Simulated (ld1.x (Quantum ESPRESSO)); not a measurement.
**PBEsol TM dataset for Cd, fully relativistic all-electron reference.**

Input for ld1.x (Quantum ESPRESSO) 7.5:

```
&input
   title='Cd', zed=48., rel=2, dft='PBESOL', iswitch=3,
   config='[Kr] 4d10 5s1.5 5p0.5', rel_dist='average',
   nld=5, rlderiv=2.65, eminld=-7.0, emaxld=5.0, deld=0.02
 /
 &inputp
   pseudotype=2, tm=.true., lloc=2,
   nlcc=.false.,
   file_pseudopw='Cd.UPF', file_wfcaegen='ae.wfc', file_wfcncgen='nc.wfc', file_beta='beta', file_chi='chi'
 /
3
5S  1  0   1.50   0.00  2.45  2.45  0.0
4P  2  1   6.00   0.00  1.45  1.45  0.0
4D  3  2  10.00   0.00  1.65  1.65  0.0
 &test
   configts(1)='4p6 4d10 5s1.5 5p0.5'
 /
```

Command:

```bash
ld1.x < Cd.in > Cd.out
```

Output (shortened: banner, matrices, multipoles, cross overlaps and the repeated all-electron block are left out):

```
Program LD1 v.7.5
     --------------------------- All-electron run ----------------------------

     Cd
     dirac relativistic calculation

     atomic number is 48.00
     dft =PBESOL   lsd =0 sic =0 latt =0  beta=0.20 tr2=1.0E-14
     Exchange-correlation= PBESOL
                           (   1   4  10   8   0   0   0)
     mesh =1239 r(mesh) =  99.86297 a.u. xmin = -7.00 dx = 0.01250
     1 Ry =  13.60569312 eV, c = 137.03599908

     n l j   nl                  e(Ry)          e(Ha)          e(eV)
     Spin orbit split results
     1 0 0.5 1S 1( 2.00)     -1947.4285      -973.7143    -26496.1146
     2 0 0.5 2S 1( 2.00)      -289.1212      -144.5606     -3933.6944
     2 1 0.5 2P 1( 2.00)      -269.1997      -134.5998     -3662.6482
     2 1 1.5 2P 1( 4.00)      -255.0658      -127.5329     -3470.3463
     3 0 0.5 3S 1( 2.00)       -53.9321       -26.9661      -733.7837
     3 1 0.5 3P 1( 2.00)       -45.9490       -22.9745      -625.1680
     3 1 1.5 3P 1( 4.00)       -43.4248       -21.7124      -590.8250
     4 0 0.5 4S 1( 2.00)        -7.8479        -3.9239      -106.7759
     4 1 0.5 4P 1( 2.00)        -5.2871        -2.6435       -71.9344
     4 1 1.5 4P 1( 4.00)        -4.8573        -2.4286       -66.0866
     3 2 1.5 3D 1( 4.00)       -29.2859       -14.6429      -398.4546
     3 2 2.5 3D 1( 6.00)       -28.7727       -14.3864      -391.4731
     4 2 1.5 4D 1( 4.00)        -0.9674        -0.4837       -13.1620
     4 2 2.5 4D 1( 6.00)        -0.9159        -0.4579       -12.4613
     5 0 0.5 5S 1( 1.50)        -0.4688        -0.2344        -6.3778
     5 1 0.5 5P 1( 0.17)        -0.1312        -0.0656        -1.7855
     5 1 1.5 5P 1( 0.33)        -0.1164        -0.0582        -1.5837
     Averaged results
     1 0     1S 1( 2.00)     -1947.4285      -973.7143    -26496.1146
     2 0     2S 1( 2.00)      -289.1212      -144.5606     -3933.6944
     2 1     2P 1( 6.00)      -259.7771      -129.8885     -3534.4470
     3 0     3S 1( 2.00)       -53.9321       -26.9661      -733.7837
     3 1     3P 1( 6.00)       -44.2662       -22.1331      -602.2726
     4 0     4S 1( 2.00)        -7.8479        -3.9239      -106.7759
     4 1     4P 1( 6.00)        -5.0005        -2.5003       -68.0358
     3 2     3D 1(10.00)       -28.9780       -14.4890      -394.2657
     4 2     4D 1(10.00)        -0.9365        -0.4682       -12.7416
     5 0     5S 1( 1.50)        -0.4688        -0.2344        -6.3778
     5 1     5P 1( 0.50)        -0.1213        -0.0607        -1.6510

     final scf error:  4.3E-15 reached in  24 iterations

     Etot =  -11186.694750 Ry,   -5593.347375 Ha, -152202.735823 eV

     Ekin =   11729.956848 Ry,    5864.978424 Ha,  159594.193226 eV
     Encl =  -27144.094013 Ry,  -13572.047007 Ha, -369314.213245 eV
     Eh   =    4531.458734 Ry,    2265.729367 Ha,   61653.636941 eV
     Exc  =    -304.016319 Ry,    -152.008160 Ha,   -4136.352745 eV

     normalization and overlap integrals

     s(1S/1S) =  1.000000  <r> =   0.0304  <r2> =    0.0013  r(max) =   0.0196
     s(2S/2S) =  1.000000  <r> =   0.1313  <r2> =    0.0204  r(max) =   0.1112
     s(2P/2P) =  1.000000  <r> =   0.1112  <r2> =    0.0152  r(max) =   0.0866
     s(2P/2P) =  1.000000  <r> =   0.1164  <r2> =    0.0165  r(max) =   0.0899
     s(3S/3S) =  1.000000  <r> =   0.3583  <r2> =    0.1470  r(max) =   0.3259
     s(3P/3P) =  1.000000  <r> =   0.3496  <r2> =    0.1422  r(max) =   0.3100
     s(3P/3P) =  1.000000  <r> =   0.3606  <r2> =    0.1510  r(max) =   0.3218
     s(4S/4S) =  1.000000  <r> =   0.8791  <r2> =    0.8761  r(max) =   0.7916
     s(4P/4P) =  1.000000  <r> =   0.9391  <r2> =    1.0110  r(max) =   0.8322
     s(4P/4P) =  1.000000  <r> =   0.9704  <r2> =    1.0800  r(max) =   0.8533
     s(3D/3D) =  1.000000  <r> =   0.3328  <r2> =    0.1319  r(max) =   0.2635
     s(3D/3D) =  1.000000  <r> =   0.3363  <r2> =    0.1345  r(max) =   0.2668
     s(4D/4D) =  1.000000  <r> =   1.2738  <r2> =    1.9774  r(max) =   0.9790
     s(4D/4D) =  1.000000  <r> =   1.2943  <r2> =    2.0454  r(max) =   0.9913
     s(5S/5S) =  1.000000  <r> =   2.8382  <r2> =    9.3165  r(max) =   2.3194
     s(5P/5P) =  1.000000  <r> =   4.1703  <r2> =   20.9504  r(max) =   3.0919
     s(5P/5P) =  1.000000  <r> =   4.3968  <r2> =   23.3197  r(max) =   3.2505

     ------------------------ End of All-electron run ------------------------

     --------------------- Generating NC pseudopotential ---------------------

      Generating local pot.: lloc=2, j= 1.50, matching radius rcloc =   1.6500

      Generating local pot.: lloc=2, j= 2.50, matching radius rcloc =   1.6500

     Fully relativistic calculation: |psi|^2

     Wfc 5S LC norm =  0.99995258 SC norm =  0.00004503 missing  0.00000239

     Wfc 4P LC norm =  0.99958056 SC norm =  0.00041943 missing  0.00000000

     Wfc 4P LC norm =  0.99960323 SC norm =  0.00039676 missing  0.00000001

      Wfc   5S  rcut= 2.469  Using Troullier-Martins method

      Wfc   4P  rcut= 1.461  Using Troullier-Martins method

      Wfc   4P  rcut= 1.461  Using Troullier-Martins method

     ------------------- End of pseudopotential generation -------------------

     Computing logarithmic derivative in   2.64473
     Message from routine run_pseudo:
     Warning: convergence not achieved
     Computing logarithmic derivative in   2.64473
     Computing the partial wave expansion
     R is outside the sphere for l=    0 j= 0.50
     R is outside the sphere for l=    1 j= 0.50
     R is outside the sphere for l=    1 j= 1.50
       no projector for channel:   2
       no projector for channel:   2

     ---------------------- Testing the pseudopotential ----------------------

     Cd
     dirac relativistic calculation

     atomic number is 48.00   valence charge is 18.00
     dft =PBESOL   lsd =0 sic =0 latt =0  beta=0.20 tr2=1.0E-14
     mesh =1239 r(mesh) =  99.86297 xmin = -7.00 dx = 0.01250

     n l  j  nl             e AE (Ry)       e PS (Ry)    De AE-PS (Ry)
     2 1 0.5 4P   1( 2.00)       -5.28708       -5.28708       -0.00000
     2 1 1.5 4P   1( 4.00)       -4.85727       -4.85728        0.00001
     3 2 1.5 4D   1( 4.00)       -0.96739       -0.93624       -0.03115  !
     3 2 2.5 4D   1( 6.00)       -0.91589       -0.93624        0.02035  !
     1 0 0.5 5S   1( 1.50)       -0.46876       -0.46876        0.00000
     3 1 0.5 5P   1( 0.17)       -0.13123       -0.13255        0.00132
     3 1 1.5 5P   1( 0.33)       -0.11640       -0.11761        0.00121

     eps = 4.8E-11  iter =201

     Etot =  -11186.694750 Ry,   -5593.347375 Ha, -152202.735823 eV
     Etotps =  -256.591988 Ry,    -128.295994 Ha,   -3491.111852 eV

     Ekin =     113.753434 Ry,      56.876717 Ha,    1547.694311 eV
     Encl =    -581.029314 Ry,    -290.514657 Ha,   -7905.306548 eV
     Ehrt =     224.226335 Ry,     112.113168 Ha,    3050.754708 eV
     Ecxc =     -25.114127 Ry,     -12.557063 Ha,    -341.695100 eV
     Epseu=      11.571684 Ry,       5.785842 Ha,     157.440777 eV

     ---------------------- End of pseudopotential test ----------------------
```

Note: ghost state, extra bound levels that the all-electron valence spectrum of the same l lacks: s at -128.3 eV. A true bound ghost makes a file unfit for plane-wave use. The potential misses its own reference levels by up to 0.4 eV.

Generation and configuration tests took about 3.8 s on one core of a shared server CPU.

Transferability test of the new file with ld1.x, input:

```
&input
   title='Cd', zed=48., rel=2, dft='PBESOL', iswitch=2,
   config='[Kr] 4d10 5s1.5 5p0.5', rel_dist='average'
 /
 &test
   file_pseudo='Cd.UPF', nconf=8,
   configts(1)='4p6 4d10 5s1.5 5p0.5',
   configts(2)='4p6 4d10 5s2 5p0',
   configts(3)='4p6 4d10 5s1 5p0',
   configts(4)='4p6 4d10 5s0 5p0',
   configts(5)='4p6 4d8 5s0 5p0',
   configts(6)='4p6 4d9 5s2 5p1',
   configts(7)='4p6 4d10 5s0 5p2',
   configts(8)='4p6 4d10 5s0 5p1'
 /
```

```bash
ld1.x < Cd.test.in > Cd.test.out
```

Pseudopotential blocks of its output, shortened (energy terms left out; the distinct warnings before each block abridged to one line each):

```
     Warning: convergence not achieved
     ---------------------- Testing the pseudopotential ----------------------

     n l  j  nl             e AE (Ry)       e PS (Ry)    De AE-PS (Ry)
     2 1 0.5 4P   1( 2.00)       -5.28708       -5.28708       -0.00000
     2 1 1.5 4P   1( 4.00)       -4.85727       -4.85728        0.00001
     3 2 1.5 4D   1( 4.00)       -0.96739       -0.93624       -0.03115  !
     3 2 2.5 4D   1( 6.00)       -0.91589       -0.93624        0.02035  !
     1 0 0.5 5S   1( 1.50)       -0.46876       -0.46876        0.00000
     3 1 0.5 5P   1( 0.17)       -0.13123       -0.13255        0.00132
     3 1 1.5 5P   1( 0.33)       -0.11640       -0.11761        0.00121

     eps = 1.3E-11  iter =201

     Etot =  -11186.694750 Ry,   -5593.347375 Ha, -152202.735823 eV
     Etotps =  -256.591988 Ry,    -128.295994 Ha,   -3491.111852 eV

     ---------------------- End of pseudopotential test ----------------------

          Warning: convergence not achieved
     ---------------------- Testing the pseudopotential ----------------------

     n l  j  nl             e AE (Ry)       e PS (Ry)    De AE-PS (Ry)
     2 1 0.5 4P   1( 2.00)       -5.21079       -5.21449        0.00370
     2 1 1.5 4P   1( 4.00)       -4.78087       -4.78436        0.00348
     3 2 1.5 4D   1( 4.00)       -0.89298       -0.86400       -0.02898  !
     3 2 2.5 4D   1( 6.00)       -0.84168       -0.86400        0.02232  !
     1 0 0.5 5S   1( 2.00)       -0.41893       -0.41936        0.00043
     3 1 0.5 5P   1( 0.00)       -0.09341       -0.09513        0.00173
     3 1 1.5 5P   1( 0.00)       -0.08002       -0.08162        0.00160

     eps = 5.5E-12  iter =201

     Etot =  -11186.865147 Ry,   -5593.432573 Ha, -152205.054198 eV
     Etotps =  -256.761770 Ry,    -128.380885 Ha,   -3493.421842 eV
     dEtot_ae =      -0.170397 Ry
     dEtot_ps =      -0.169781 Ry,   Delta E=      -0.000616 Ry

     ---------------------- End of pseudopotential test ----------------------

          Warning: convergence not achieved
     ---------------------- Testing the pseudopotential ----------------------

     n l  j  nl             e AE (Ry)       e PS (Ry)    De AE-PS (Ry)
     2 1 0.5 4P   1( 2.00)       -5.86202       -5.86124       -0.00078
     2 1 1.5 4P   1( 4.00)       -5.43255       -5.43190       -0.00065
     3 2 1.5 4D   1( 4.00)       -1.53940       -1.50818       -0.03122  !
     3 2 2.5 4D   1( 6.00)       -1.48747       -1.50818        0.02071  !
     1 0 0.5 5S   1( 1.00)       -0.96108       -0.96214        0.00106
     3 1 0.5 5P   1( 0.00)       -0.55456       -0.55750        0.00294
     3 1 1.5 5P   1( 0.00)       -0.52933       -0.53216        0.00283

     eps = 3.6E-10  iter =201

     Etot =  -11186.180896 Ry,   -5593.090448 Ha, -152195.744485 eV
     Etotps =  -256.076861 Ry,    -128.038431 Ha,   -3484.103192 eV
     dEtot_ae =       0.513854 Ry
     dEtot_ps =       0.515127 Ry,   Delta E=      -0.001273 Ry

     ---------------------- End of pseudopotential test ----------------------

          ---------------------- Testing the pseudopotential ----------------------

     n l  j  nl             e AE (Ry)       e PS (Ry)    De AE-PS (Ry)
     2 1 0.5 4P   1( 2.00)       -6.60135       -6.59540       -0.00595  !
     2 1 1.5 4P   1( 4.00)       -6.17218       -6.16689       -0.00528  !
     3 2 1.5 4D   1( 4.00)       -2.26862       -2.23550       -0.03312  !
     3 2 2.5 4D   1( 6.00)       -2.21576       -2.23550        0.01974  !
     1 0 0.5 5S   1( 0.00)       -1.55984       -1.56328        0.00345
     3 1 0.5 5P   1( 0.00)       -1.08568       -1.09059        0.00491
     3 1 1.5 5P   1( 0.00)       -1.04935       -1.05413        0.00478

     eps = 5.7E-15  iter = 20

     Etot =  -11184.924290 Ry,   -5592.462145 Ha, -152178.647487 eV
     Etotps =  -254.818212 Ry,    -127.409106 Ha,   -3466.978401 eV
     dEtot_ae =       1.770460 Ry
     dEtot_ps =       1.773776 Ry,   Delta E=      -0.003316 Ry

     ---------------------- End of pseudopotential test ----------------------

          Warning: n=1, l=0 expected 0 nodes, found 1
     ---------------------- Testing the pseudopotential ----------------------

     n l  j  nl             e AE (Ry)       e PS (Ry)    De AE-PS (Ry)
     2 1 0.5 4P   1( 2.00)       -9.11637       -9.11413       -0.00224
     2 1 1.5 4P   1( 4.00)       -8.67222       -8.67067       -0.00155
     3 2 1.5 4D   1( 3.20)       -4.62876       -4.58963       -0.03912  !
     3 2 2.5 4D   1( 4.80)       -4.56746       -4.58963        0.02217  !
     1 0 0.5 5S   1( 0.00)       -3.23416       -3.51103        0.27688  !
     3 1 0.5 5P   1( 0.00)       -2.59441       -2.61030        0.01589  !
     3 1 1.5 5P   1( 0.00)       -2.52756       -2.54343        0.01587  !

     eps = 4.0E-15  iter = 15

     Etot =  -11178.160128 Ry,   -5589.080064 Ha, -152086.616375 eV
     Etotps =  -248.057436 Ry,    -124.028718 Ha,   -3374.993356 eV
     dEtot_ae =       8.534622 Ry
     dEtot_ps =       8.534552 Ry,   Delta E=       0.000070 Ry

     ---------------------- End of pseudopotential test ----------------------

          Warning: convergence not achieved
     ---------------------- Testing the pseudopotential ----------------------

     n l  j  nl             e AE (Ry)       e PS (Ry)    De AE-PS (Ry)
     2 1 0.5 4P   1( 2.00)       -5.67889       -5.68190        0.00301
     2 1 1.5 4P   1( 4.00)       -5.24351       -5.24623        0.00273
     3 2 1.5 4D   1( 3.60)       -1.29888       -1.26528       -0.03360  !
     3 2 2.5 4D   1( 5.40)       -1.24397       -1.26528        0.02130  !
     1 0 0.5 5S   1( 2.00)       -0.59084       -0.58758       -0.00327
     3 1 0.5 5P   1( 0.33)       -0.20043       -0.20245        0.00202
     3 1 1.5 5P   1( 0.67)       -0.17913       -0.18102        0.00189

     eps = 3.8E-10  iter =201

     Etot =  -11185.936337 Ry,   -5592.968168 Ha, -152192.417091 eV
     Etotps =  -255.833915 Ry,    -127.916957 Ha,   -3480.797732 eV
     dEtot_ae =       0.758413 Ry
     dEtot_ps =       0.758074 Ry,   Delta E=       0.000339 Ry

     ---------------------- End of pseudopotential test ----------------------

          ---------------------- Testing the pseudopotential ----------------------

     n l  j  nl             e AE (Ry)       e PS (Ry)    De AE-PS (Ry)
     2 1 0.5 4P   1( 2.00)       -5.47961       -5.46852       -0.01109  !
     2 1 1.5 4P   1( 4.00)       -5.05004       -5.03978       -0.01025  !
     3 2 1.5 4D   1( 4.00)       -1.15334       -1.11657       -0.03677  !
     3 2 2.5 4D   1( 6.00)       -1.10124       -1.11657        0.01533  !
     1 0 0.5 5S   1( 0.00)       -0.58540       -0.58546        0.00006
     3 1 0.5 5P   1( 0.67)       -0.21839       -0.21920        0.00081
     3 1 1.5 5P   1( 1.33)       -0.19955       -0.20025        0.00070

     eps = 2.4E-15  iter = 26

     Etot =  -11186.148469 Ry,   -5593.074235 Ha, -152195.303300 eV
     Etotps =  -256.047256 Ry,    -128.023628 Ha,   -3483.700391 eV
     dEtot_ae =       0.546280 Ry
     dEtot_ps =       0.544732 Ry,   Delta E=       0.001548 Ry

     ---------------------- End of pseudopotential test ----------------------

          ---------------------- Testing the pseudopotential ----------------------

     n l  j  nl             e AE (Ry)       e PS (Ry)    De AE-PS (Ry)
     2 1 0.5 4P   1( 2.00)       -5.98218       -5.97293       -0.00926  !
     2 1 1.5 4P   1( 4.00)       -5.55278       -5.54432       -0.00846  !
     3 2 1.5 4D   1( 4.00)       -1.65445       -1.61912       -0.03533  !
     3 2 2.5 4D   1( 6.00)       -1.60212       -1.61912        0.01700  !
     1 0 0.5 5S   1( 0.00)       -1.03583       -1.03717        0.00134
     3 1 0.5 5P   1( 0.33)       -0.61890       -0.62125        0.00235
     3 1 1.5 5P   1( 0.67)       -0.59219       -0.59441        0.00222

     eps = 9.3E-16  iter = 23

     Etot =  -11185.751780 Ry,   -5592.875890 Ha, -152189.906062 eV
     Etotps =  -255.649142 Ry,    -127.824571 Ha,   -3478.283777 eV
     dEtot_ae =       0.942970 Ry
     dEtot_ps =       0.942846 Ry,   Delta E=       0.000124 Ry

     ---------------------- End of pseudopotential test ----------------------
```
